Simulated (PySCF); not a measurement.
Highest orbital energy against ionisation energy along the noble gases

Calculated with PySCF 2.14, no spin-orbit coupling. Each cell gives −ε(HOMO) / ΔSCF in eV; NIST values include spin-orbit coupling, (s) semi-empirical, (t) theoretical.

| species | UHF | LDA | PBE | PBE0 | r2SCAN | NIST (lowest levels) |
| --- | --- | --- | --- | --- | --- | --- |
| Ne²⁺ (aug-cc-pwCVTZ, non-relativistic) | 64.086 / 61.803 | 52.125 / 63.609 | 52.540 / 63.864 | 55.733 / 63.714 | 53.376 / 63.600 | 63.423 |
| Ar²⁺ (aug-cc-pwCVTZ, non-relativistic) | 40.441 / 39.397 | 34.111 / 40.857 | 34.175 / 40.739 | 36.027 / 40.737 | 34.606 / 40.701 | 40.735 ± 0.012 (s) |
| Kr²⁺ (aug-cc-pwCVTZ-PP with ECP10MDF, ECP) | 35.163 / 34.338 | 29.915 / 35.735 | 29.814 / 35.445 | 31.431 / 35.485 | 30.291 / 35.588 | 35.838 ± 0.02 |
| Xe²⁺ (aug-cc-pwCVTZ-PP with ECP28MDF, ECP) | 30.074 / 29.381 | 25.908 / 30.830 | 25.744 / 30.500 | 27.098 / 30.521 | 26.087 / 30.538 | 31.05 ± 0.04 (s) |
| Rn²⁺ (aug-cc-pwCVTZ-PP with ECP60MDF, ECP) | 28.180 / 27.538 | 24.420 / 29.051 | 24.203 / 28.686 | 25.465 / 28.691 | 24.478 / 28.617 | 29.4 ± 1 (s) |

Problem. How far is −ε(HOMO) from ΔSCF on average for each method, and why?

Solution. UHF 1.10 eV; LDA -6.72 eV; PBE -6.55 eV; PBE0 -4.68 eV; r2SCAN -6.04 eV. Hartree-Fock orbital energies lack relaxation and so exceed the ΔSCF value; semilocal functionals have convex E(N) from self-interaction, so their HOMO lies far too high; exact exchange moves hybrids part of the way back.
